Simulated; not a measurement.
Reaction (substitution at a C–O bond): `[OH][Al-]1([F])[O]C(C(F)(F)F)=CC(C(F)(F)F)=[O+]1` + `[OH][Ga]([F])[Cl]` → `FC(F)(F)C1=CC(C(F)(F)F)=[O+][Ga-]([F])([Cl])[O]1` + `[OH][Al]([OH])[F]`

Isolated molecules relaxed with PBE0-D4/def2-TZVP; ΔE leaves out vibrations. CCSD(T)/CBS is the MP2 limit (def2-TZVPP, def2-QZVPP) plus CCSD(T) − MP2 in def2-TZVPP, frozen cores. DFT in def2-TZVPP. For Ga outer-core shells are correlated without core-valence functions, which leaves a few kJ/mol of doubt a bond. Scalar relativity is left out up to krypton. Each species was taken in one conformer, which may not be the lowest.

```
    level  ΔE (kJ/mol)
  r2SCANh         27.0
CAM-B3LYP         27.5
```

Task: What does CCSD(T)/CBS give? (Estimate.)

Result: the program gave: +21.7 kJ/mol. The listed levels differ from it by 5.3, 5.8 kJ/mol.

Largest T1 diagnostic among the species: 0.015.

The D4 term adds −5.0 kJ/mol with B3LYP and −2.8 kJ/mol with PBE0; it sums over pairs of atoms, weighted by their polarisabilities, and B3LYP, whose exchange is more repulsive, gets the larger term. At CCSD(T), def2-SVP lies +4.9 kJ/mol from the extrapolated value and def2-TZVPP −4.0 kJ/mol. From BLYP to BHLYP (50 % exact exchange), in def2-TZVPP and without D4, ΔE moves by −5.2 kJ/mol.

B3LYP here is the variant with VWN-RPA as its local correlation; programs differ in this.

CCSD(T)/CBS has its own doubt, a few kJ/mol and more with outer-core shells, so smaller differences from it don't rank the levels.

Wall-clock times of runs on species here (5 to 18 atoms): PBE0-D4/def2-TZVPP single point (4 runs), 2.2 to 3.3 s each on 2 to 11 threads, plus one NVIDIA H100 GPU for 2 of the runs; PBE0-D4/def2-TZVP vibrational analysis (2 runs), 79 to 88 s each on 2 threads. The processor was AMD EPYC 7R13 (where recorded). Some hosts were shared, and the program was a development build.
